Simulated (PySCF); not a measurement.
## Structure from NMR data

The spectra below were simulated for a compound C5H9NOSi.

¹H NMR (600 MHz, computed): δ 7.61 (m, 1H), 7.35 (m, 1H), 3.57 (t, 3H), 3.11 (t, 2H), 1.21 (m, 2H).

¹³C{¹H} NMR (computed): δ 170.8 (C), 142.8 (CH), 136.3 (CH), 29.6 (CH2), 12.3 (CH2).

All values are calculated (PySCF): NMR shieldings at PBE0/pcSseg-1/GIAO, geometry from GFN2-xTB. One conformer, no relativistic terms, isolated molecule, one averaged value for each set of equivalent atoms.

Shifts are taken against calculated references (same method and geometry level): ¹H and ¹³C against TMS.

**Question.** Which candidate is it?
A. [SiH3]CCc1ncco1
B. CCO[SiH2]/C=C/C#N
C. C=C[C@H](C)O[SiH2]C#N
D. NCc1coc([SiH3])c1
E. [SiH3]CCc1cocn1
F. N#CCO[SiH]1CCC1

**Answer.** A. 

Rings plus π bonds: 3 (1 ring in the answer). 5 carbon signals for 5 carbons: no two carbons are equivalent. Carbon types of the structure: 1 × C, 2 × CH, 2 × CH2, leaving 3 H on heteroatoms. δC 170.8: substituted aromatic carbon next to the ring oxygen. δC 142.8: aromatic CH next to the ring oxygen. δC 136.3: aromatic CH next to a ring nitrogen. δC 29.6: sp3 CH2 on an aromatic ring; aliphatic region, no heteroatom directly attached. δH 7.61: hydrogen on an aromatic CH next to the ring oxygen; it sits in the deshielding region of the aromatic ring current.

The others: C=C[C@H](C)O[SiH2]C#N would give 7 signals for carbon-bound and other non-exchanging H, not 5; N#CCO[SiH]1CCC1 would give 4 carbon signals, not 5; [SiH3]CCc1cocn1 has carbons computed at 155.2, 150.8, 140.3, 27.7, 15.0; NCc1coc([SiH3])c1 would give 4 signals for carbon-bound and other non-exchanging H, not 5; CCO[SiH2]/C=C/C#N has carbons computed at 159.0, 124.4, 122.7, 63.3, 20.4, with a different DEPT pattern.

Shifts are as computed. Against solution values, carbons near 30 ppm lie about +3 ppm off and those near 130 ppm about +5 ppm. Of 1211 compounds with measured shifts, 218 miss one by over three times the rms of a fit or turn the order of signals round; such compounds aren't used in these exercises. No couplings were computed; multiplicities are counted from neighbouring protons, with m where these are inequivalent, close in shift, in a saturated or five-membered ring or joined by F or P, and br s for small geminal =CH2 splittings.

Time and hardware: 6 timed runs behind this (PBE0/pcSseg-1 NMR shielding; inputs of 17 atoms) took 21 to 60 s of wall time each (median 55 s), on one thread of various Arm Neoverse and Intel Xeon processors. The hosts were shared, so the times are rough.
